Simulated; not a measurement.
A set of 12 reactions (hydrogenolysis), with CCSD(T)/CBS values in kJ/mol:

| reaction | ΔE |
| --- | --- |
| `C[Si](S)(Cl)Cl` + H₂ → `C[SiH](Cl)Cl` + H₂S | 41.9 |
| `[GeH3][GeH2][SiH2][GeH2][GeH3]` + H₂ → `[GeH3][SiH2][GeH2][GeH3]` + GeH₄ | 22.8 |
| `[CH3][Al]([Cl])[O][SiH3]` + H₂ → `[CH3][AlH][Cl]` + `O[SiH3]` | 149.1 |
| `NC#[C][SnH2][OH]` + H₂ → `[OH][SnH3]` + `C#CN` | 14.9 |
| `[NH2][Al]([Cl])[Cl]` + H₂ → `[NH2][AlH][Cl]` + HCl | 140.6 |
| `C[SiH](N)[SiH2]O` + H₂ → `C[SiH2]N` + `O[SiH3]` | -29.8 |
| `C#[C][GaH][SH]` + H₂ → `[SH][GaH2]` + `C#C` | 24.2 |
| `C#CC(=O)O` + H₂ → `O=CO` + `C#C` | -46.2 |
| `C[Si](N)(O)Cl` + H₂ → `N[SiH](O)Cl` + CH₄ | -14.5 |
| `O[Si]1(Cl)C=N1` + H₂ → `O[SiH]1C=N1` + HCl | 69.5 |
| `[Cl][In]([Br])[Br]` + H₂ → `[Br][InH][Br]` + HCl | 84.8 |
| `C[Si@H]1O[C@@H]1N` + H₂ → `NC1O[SiH2]1` + CH₄ | -14.9 |

Computed with an electronic-structure code on PBE0-D4/def2-TZVP structures; ΔE is electronic, products minus reactants. CCSD(T)/CBS adds triple-zeta CCSD(T) − MP2 to the extrapolated MP2 energy (def2 sets, frozen cores). This one scheme is used for every species. Functionals use def2-TZVPP. B3LYP here is the variant with VWN-RPA as its local correlation; programs differ in this. Elements past krypton have def2 core potentials. For Br, Ga, Ge, In, Sn outer-core shells are correlated without core-valence functions, which leaves a few kJ/mol of doubt a bond. Scalar relativity is left out up to krypton. One conformer a species, not always the lowest.

(1) Give the mean, mean absolute and largest difference (level minus CCSD(T)/CBS, kJ/mol) for: PBE-D4, B3LYP-D4, ωB97X-V, PBE, r2SCAN, PBE0, MP2/def2-TZVPP, SCS-MP2/def2-TZVPP, CCSD/def2-TZVPP, HF/def2-QZVPP, MP2/def2-QZVPP, HF/CBS(def2), MP2/CBS(def2), CCSD/CBS(def2). (Best estimate.)

The largest T1 diagnostic in the set is 0.016, for `C#CC(=O)O` (customary mark 0.02).

CCSD(T)/CBS is a level of theory with its own doubt, and the functionals carry their triple-zeta basis error, so these figures describe this set and don't rank the functionals.

Results:

(1) The calculation gave: 
```
             level   mean  mean absolute  largest
            PBE-D4    1.7            6.7     21.0
          B3LYP-D4   -1.4            3.1     -8.1
           ωB97X-V   -3.8            4.0     -8.9
               PBE   -4.5            8.2    -16.9
            r2SCAN    1.5            3.7     11.8
              PBE0   -6.6            7.7    -15.4
    MP2/def2-TZVPP    4.9            5.3      9.8
SCS-MP2/def2-TZVPP   -1.6            3.6    -11.2
   CCSD/def2-TZVPP   -7.1            7.1    -11.7
     HF/def2-QZVPP  -21.7           21.7    -43.2
    MP2/def2-QZVPP    6.2            6.5      9.3
      HF/CBS(def2)  -21.7           21.7    -43.4
     MP2/CBS(def2)    7.4            7.4     11.8
    CCSD/CBS(def2)   -4.7            4.7     -7.3
```

Wall times of runs on species here (2 to 17 atoms): PBE-D4/def2-TZVPP single point (32 runs), 0.1 to 3.4 s each on 2 to 6 threads, plus one NVIDIA H100 GPU for 2 of the runs; wB97X-V/def2-TZVPP single point (32 runs), 0.15 to 11 s each on 2 to 6 threads, plus one NVIDIA H100 GPU for 2 of the runs; MP2/def2-QZVPP single point (23 runs), 4.3 to 26 s each on 2 to 6 threads, plus one NVIDIA H100 GPU for 2 of the runs; PBE0-D4/def2-TZVP vibrational analysis (30 runs), 0.15 s to 5.2 min each on 2 to 4 threads, plus one NVIDIA H100 GPU for one of the runs. They ran on various AMD EPYC, Arm Neoverse and Intel Xeon processors (where recorded). Some hosts and some GPUs were shared, and the program was a development build.
